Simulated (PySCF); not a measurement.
platinum atom (Pt), triplet (core potentials on Pt).

The PySCF input:
```python
from pyscf import gto, scf, dft

mol = gto.M(
    atom='''
Pt    0.000000    0.000000    0.000000
''',
    basis='def2-svp',
    ecp={'Pt': 'def2-svp'},
    charge=0,
    spin=2,
    verbose=4,
)

mf = dft.UKS(mol)
mf.xc = 'b3lyp'
mf.disp = 'd3bjm'
mf.kernel()
mf.analyze()
```

Problem. What total energy does B3LYP-D3BJM/def2-SVP in PySCF give?

Solution. -119.3055 Eh

Problem. Give the HOMO energy at the level B3LYP-D3BJM/def2-SVP.

Solution. -6.50 eV

Problem. Predict the number of basis functions from B3LYP-D3BJM/def2-SVP.

Solution. 32

Problem. Estimate the <S^2> that B3LYP-D3BJM/def2-SVP returns for this input.

Solution. 2.000

These values belong to the state on which the SCF converged, which isn't shown to be the lowest.
